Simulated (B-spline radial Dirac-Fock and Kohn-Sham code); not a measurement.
# X-ray scattering factor of Ac⁴⁶⁺

System: Ac⁴⁶⁺, configuration [Kr] 4d7.

These are calculated numbers from an atomic code on a B-spline grid; the model is Dirac-Fock densities. f₀ is the Fourier transform of the spherical electron density, S the Waller-Hartree incoherent function, and s = sin θ/λ.

```
s (Å⁻¹)      f₀       S
      0  43.000   0.000
   0.05  42.957   0.036
    0.1  42.830   0.143
   0.15  42.620   0.321
    0.2  42.327   0.565
   0.25  41.957   0.873
    0.3  41.511   1.239
   0.35  40.994   1.660
    0.4  40.411   2.129
   0.45  39.766   2.640
    0.5  39.067   3.187
    0.6  37.526   4.366
    0.7  35.838   5.618
    0.8  34.056   6.902
    0.9  32.228   8.188
      1  30.401   9.453
    1.1  28.614  10.681
    1.2  26.900  11.867
    1.4  23.783  14.103
    1.6  21.159  16.166
    1.8  19.032  18.068
      2  17.333  19.808
    2.5  14.309  23.444
      3  12.037  26.206
    3.5  10.016  28.401
      4   8.281  30.234
      5   5.993  33.142
      6   4.910  35.298
```

f₀ starts at the number of electrons, 43, and has fallen to half at s ≈ 1.57 Å⁻¹. The sum of ⟨r²⟩ over the electrons is 2.311 bohr².
